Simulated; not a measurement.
Program: an electronic-structure code.

Input:

```yaml
crystal:
  periodic: [false, false, false]
  atoms:
    - { symbol: C, position_ang: [-1.748448, -1.309978, 0.4384] }
    - { symbol: C, position_ang: [-0.71417, -0.576193, 0.044825] }
    - { symbol: C, position_ang: [0.742081, -0.53691, 0.490548] }
    - { symbol: Si, position_ang: [0.946552, 0.838999, -0.833678] }
    - { symbol: O, position_ang: [1.257385, 2.451283, -0.387678] }
    - { symbol: O, position_ang: [-0.782622, 0.41016, -0.983964] }
    - { symbol: H, position_ang: [-1.63633, -2.05024, 1.220829] }
    - { symbol: H, position_ang: [-2.720459, -1.189555, -0.023137] }
    - { symbol: H, position_ang: [0.889528, -0.233345, 1.530301] }
    - { symbol: H, position_ang: [1.294319, -1.462126, 0.304343] }
    - { symbol: H, position_ang: [1.760356, 0.658979, -2.066735] }
    - { symbol: H, position_ang: [-1.598448, -1.209978, 0.4384] }
basis:
  gaussian: { orbitals: "6-31G" }
hamiltonian:
  xc: pbe0
  dispersion: d4
neb:
  order_check: false
  images: 7
  f_tol: 0.05
  max_iterations: 8
  final_atoms:
    - { symbol: C, position_ang: [-1.73650732, -0.98740807, 0.57501083] }
    - { symbol: C, position_ang: [-0.59463852, -0.59337033, 0.01551576] }
    - { symbol: C, position_ang: [0.85661129, -0.85118569, 0.35948742] }
    - { symbol: Si, position_ang: [1.33703583, 0.04500928, -1.34700604] }
    - { symbol: O, position_ang: [1.1131329, 1.93128152, -0.50156434] }
    - { symbol: O, position_ang: [-0.52223756, 0.20089412, -1.15526941] }
    - { symbol: H, position_ang: [-1.73097696, -1.58530445, 1.47837105] }
    - { symbol: H, position_ang: [-2.69183167, -0.72468995, 0.13590982] }
    - { symbol: H, position_ang: [1.20582857, -0.31437061, 1.24861499] }
    - { symbol: H, position_ang: [1.12245876, -1.90784367, 0.45657958] }
    - { symbol: H, position_ang: [1.58861451, 2.74713848, -0.71886482] }
    - { symbol: H, position_ang: [0.12960717, 1.98464836, -0.51288484] }
  initial_path: idpp
```

Run as:

```bash
$ dft run input.yaml --threads 1 --pin off --max-ram 2048MiB --backend cpu --events-out ev --progress --plain --runs-dir out
```

Task: What happens when this is run, and what is wrong with the input?

Result: The last atom was typed 0.18 Å from the first. The program accepted the input, but its numbers aren't properties of this system. The calculation hadn't finished when its time ran out.

```
WARN: NEB end point (image 0): max|allowed force component| = 1.658e3 eV/Å (the criterion of neb.relax_end_points is 1.000e-2). That is over neb.f_tol: it is no minimum, so the barrier can be far off. Relax it first
NEB end point (image 8): max|allowed force component| = 1.463e-2 eV/Å (the criterion of neb.relax_end_points is 1.000e-2)
NEB iter   1: max|band force component| = 7.325e1 eV/Å  barrier→ = 0.0000 eV  barrier← = 236.2143 eV  Δτ_max = 0.2000 Å  (387 SCF iters)
NEB iter   2: max|band force component| = 1.698e1 eV/Å  barrier→ = 0.0000 eV  barrier← = 236.2143 eV  Δτ_max = 0.2000 Å  (284 SCF iters)
NEB iter   3: max|band force component| = 1.691e1 eV/Å  barrier→ = 0.0000 eV  barrier← = 236.2143 eV  Δτ_max = 0.1009 Å  (266 SCF iters)
NEB iter   4: max|band force component| = 4.784e0 eV/Å  barrier→ = 0.0000 eV  barrier← = 236.2143 eV  Δτ_max = 0.2000 Å  (229 SCF iters)
Error: SIGTERM received: run cancelled behind 422 evaluations of the mean field
```

Timing: the PBE0-D4/6-31G path search behind this (12 atoms in its input) was stopped at its time limit after 90 s of wall time on one thread of Intel Xeon 6975P-C (Granite Rapids), with a peak memory of 0.18 GiB. The host was shared, so the time is rough. The program was a development build.
